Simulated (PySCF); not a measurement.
# Computed data sheet: `C[CH2][In]([CH2]C)([CH2]C)<-[Te](C)C` (In(TeMe2)Et3)

Species: In(TeMe2)Et3, C8H21InTe.
Geometry (PBE0-D3(BJ)/def2-SVP, Å), atoms numbered from 1 in this order:
```xyz
31
C8H21InTe angstrom
In    -0.1888    0.2879   -0.8217
Te    -0.9518   -0.5260    2.0230
C      0.7320    0.4064    2.9747
C     -0.0121   -2.4463    1.8271
H      1.6120    0.2950    2.3294
H      0.8994   -0.0495    3.9583
H      0.4903    1.4710    3.0893
H      0.9618   -2.3154    1.3392
H      0.0997   -2.9095    2.8151
H     -0.6623   -3.0623    1.1922
C      1.9978    0.1481   -0.5498
C      2.7475   -0.0314   -1.8665
H      2.2192   -0.6980    0.1247
H      2.3491    1.0559   -0.0302
H      3.8413   -0.1125   -1.7295
H      2.4264   -0.9407   -2.4017
H      2.5795    0.8145   -2.5539
C     -1.1039    2.2866   -0.7972
C     -0.7181    3.1360    0.4072
H     -2.1994    2.1759   -0.8585
H     -0.8001    2.7913   -1.7308
H     -1.1318    4.1596    0.3611
H     -1.0862    2.6988    1.3525
H      0.3753    3.2381    0.5112
C     -1.2064   -1.4128   -1.7828
C     -2.6154   -1.6862   -1.2721
H     -0.5684   -2.3060   -1.6719
H     -1.2359   -1.1988   -2.8652
H     -3.1119   -2.5187   -1.8034
H     -2.6295   -1.9558   -0.2004
H     -3.2707   -0.8057   -1.3757
```

**PBE0-D3(BJ)/def2-SVP geometry optimisation, gas phase, def2 core potentials past Kr (PySCF)**

```yaml
Point_group: C1
Rotational_constants_A_B_C: 0.652, 0.385, 0.363 GHz
```

From B3LYP/def2-SVPD ground state and vertical TDDFT (core frozen in the response) (PySCF):

```yaml
Dipole_moment: 3.13 D
HOMO_energy: -5.85 eV
LUMO_energy: -1.23 eV
HOMO–LUMO_gap: 4.62 eV
Lowest_singlet_excitation: 3.93 eV (315 nm, f = 0.001)
Strongest_line_among_the_10_lowest_singlet_transitions: S8 at 5.03 eV (246 nm, f = 0.019)
Lowest_triplet_excitation_Tamm–Dancoff: 3.73 eV
Static_isotropic_polarisability: 184.9 au
```

**PBE0/pcSseg-1 (def2-TZVP on In, def2-TZVP on Te) ground state and GIAO shieldings (PySCF)**

```yaml
Lowest_Mulliken_atomic_charge: -0.60 e on C11
Highest_Mulliken_atomic_charge: +0.62 e on In1
13C_chemical_shifts_computed_TMS_as_zero_by_class: 15.7 (C12/C19/C26), 4.8 (C3/C4), 2.6 (C11/C18/C25) ppm
1H_chemical_shifts_computed_TMS_as_zero_by_class: 1.54 (H5/H6/H7/H8/H9/H10), 1.16 (H15/H16/H17/H22/H23/H24/H29/H30/H31), 0.47 (H13/H14/H20/H21/H27/H28) ppm
Mayer_bond_orders_between_heavy_atoms: In1–Te2 0.33, In1–C11 0.85, In1–C18 0.86, In1–C25 0.86, Te2–C3 1.08, Te2–C4 1.08, C11–C12 1.07, C18–C19 1.06, C25–C26 1.06
```

Monoisotopic mass (most abundant isotopes): 361.9744 u.

No computed singlet falls in the visible range (750 to 380 nm, 1.65 to 3.26 eV); S1 lies 0.67 eV above its blue end. The principal polarisabilities are 177.7, 186.1 and 191.1 au; their mean is the isotropic value. A dipole of 3.13 D is allowed in C1, and pure rotational transitions are dipole-allowed. The largest Löwdin shares of the LUMO are 0.53 on Te2, 0.13 on C4 and 0.12 on C3. The polarisability is 27.41 Å³ as a volume (1 au = 0.148185 Å³). The dipole equals about 10.4 × 10⁻³⁰ C·m (1 D = 3.33564 × 10⁻³⁰ C·m). S1 lies 0.69 eV below the HOMO–LUMO gap; its leading configuration is HOMO→LUMO, weight 0.99.

Atoms past krypton carry effective core potentials; spin–orbit coupling is left out. Atoms bound to In and Te lack the heavy atom's spin–orbit term in their shielding, so their NMR values are less reliable. NMR classes are plain means over equivalent atoms (diastereotopic ones count apart unless rotation or inversion swaps them), as if these changed places fast; in this geometry the members of some classes differ.

One conformer stands for the species.

Run times: 3 timed runs behind this (inputs of 31 atoms) took 61 s to 9.5 min of wall time each, on 2 threads of AMD EPYC 9R45. For example: TDDFT B3LYP/def2-SVPD, 91 s; PBE0-D3(BJ)/def2-SVP geometry optimisation, 9.5 min. The times give a sense of scale, and aren't a controlled comparison. The hosts were shared with other jobs, which can slow a run.
